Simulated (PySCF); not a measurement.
Ranking problems on computed properties.

Each SMILES stands for a single optimised conformer of the isolated species (atoms past krypton carry core potentials, spin–orbit coupling is left out); the electronic structure was computed with PySCF and density fitting.

The conformers computed, where there is a choice (atom-mapped SMILES and torsion angles):
- `[CH3:1][C@:2]1([F:3])[CH2:4][C@@H:5]([C:6]([F:7])([F:8])[F:9])[CH2:10]1`: C4–C5–C6–F7 -67°
- `[CH3:1]/[C:2](=[CH:3]\[CH2:4][F:5])[CH2:6][C:7]([F:8])([F:9])[F:10]`: C2–C3–C4–F5 137°, C1–C2–C6–C7 73°, C2–C6–C7–F8 57°
- `[F:1][C:2]([F:3])([F:4])[GeH2:5][c:6]1[cH:7][cH:8][cH:9][s:10]1`: F1–C2–Ge5–C6 178°, C2–Ge5–C6–C7 96°
- `[H]/[N:1]=[CH:2]\[SiH2:3][F:4]`: N1–C2–Si3–F4 178°

The conformers of `FC(F)[C@@H]1[C@H](F)CC[C@@H]1F` aren't listed.

(1) Rank by lowest singlet excitation, lowest first (TDDFT B3LYP/def2-SVPD at PBE0-D3(BJ)/def2-SVP geometries).
A. `C/C(=C\CF)CC(F)(F)F`
B. `Clc1cnccn1`
C. `C[C@]1(F)C[C@@H](C(F)(F)F)C1`
D. `FC(F)[C@@H]1[C@H](F)CC[C@@H]1F`
E. `[H][Si](C)(C)NCC`

(2) By how much do the two ends of that ranking differ?

(3) Rank by smallest rotational constant, highest first (PBE0-D3(BJ)/def2-SVP).
A. `N(/[H])=C/[SiH2]F`
B. `C/C(=C\CF)CC(F)(F)F`
C. `[H][In]([H])([H])<-[PH3]`
D. `F[C](F)(F)[GeH2][c]1cccs1`

(4) Rank by vertical ionisation energy, lowest first (ΔSCF B3LYP/def2-SVPD at PBE0-D3(BJ)/def2-SVP geometries).
A. `Clc1cnccn1`
B. `C/C(=C\CF)CC(F)(F)F`
C. `[H][Si](C)(C)NCC`
D. `C[C@]1(F)C[C@@H](C(F)(F)F)C1`
E. `FC(F)[C@@H]1[C@H](F)CC[C@@H]1F`

(5) By how much do the two ends of that ranking differ?

(6) Rank by static isotropic polarisability, highest first (B3LYP/def2-SVPD at PBE0-D3(BJ)/def2-SVP geometries).
A. `c1(nccnc1)Cl`
B. `FC(F)[C@@H]1[C@H](F)CC[C@@H]1F`
C. `C/C(=C\CF)CC(F)(F)F`
D. `[H][Si](C)(C)NCC`

(7) Rank by lowest triplet excitation (Tamm–Dancoff), lowest first (TDA B3LYP/def2-SVPD at PBE0-D3(BJ)/def2-SVP geometries).
A. `C[C@]1(F)C[C@@H](C(F)(F)F)C1`
B. `Clc1cnccn1`
C. `[H][Si](C)(C)NCC`
D. `C/C(=C\CF)CC(F)(F)F`

(8) Give the two extremes of that set in kJ/mol.

(9) Rank by HOMO energy, lowest first (B3LYP/def2-SVPD at PBE0-D3(BJ)/def2-SVP geometries).
A. `C[C@]1(F)C[C@@H](C(F)(F)F)C1`
B. `Clc1cnccn1`
C. `FC(F)[C@@H]1[C@H](F)CC[C@@H]1F`
D. `[H][Si](C)(C)NCC`

Answers

(1) B (4.10 eV), E (5.71 eV), A (6.69 eV), C (8.15 eV), D (8.29 eV).

(2) By 4.19 eV, between `FC(F)[C@@H]1[C@H](F)CC[C@@H]1F` and `Clc1cnccn1`.

(3) A (2.765 GHz), C (2.224 GHz), B (0.543 GHz), D (0.485 GHz).

(4) C (8.45 eV), B (9.69 eV), A (9.82 eV), D (11.16 eV), E (11.38 eV).

(5) By 2.93 eV, between `FC(F)[C@@H]1[C@H](F)CC[C@@H]1F` and `[H][Si](C)(C)NCC`.

(6) D (86.9 au), C (78.3 au), A (73.5 au), B (71.3 au).

(7) B (3.44 eV), D (4.23 eV), C (5.55 eV), A (8.02 eV).

(8) `Clc1cnccn1`: 332 kJ/mol; `C[C@]1(F)C[C@@H](C(F)(F)F)C1`: 773 kJ/mol.

(9) C (-9.24 eV), A (-8.91 eV), B (-7.58 eV), D (-6.30 eV).

Wall-clock times: PBE0-D3(BJ)/def2-SVP geometry optimisation (4 runs, 8 to 18 atoms), 11 s to 7.1 min each; TDDFT B3LYP/def2-SVPD (5 runs, 10 to 19 atoms), 82 s to 6.1 min each. They ran on one thread of various AMD EPYC, Arm Neoverse and Intel Xeon processors (where recorded). The times give a sense of scale, and aren't a controlled comparison. Some hosts were shared with other jobs.
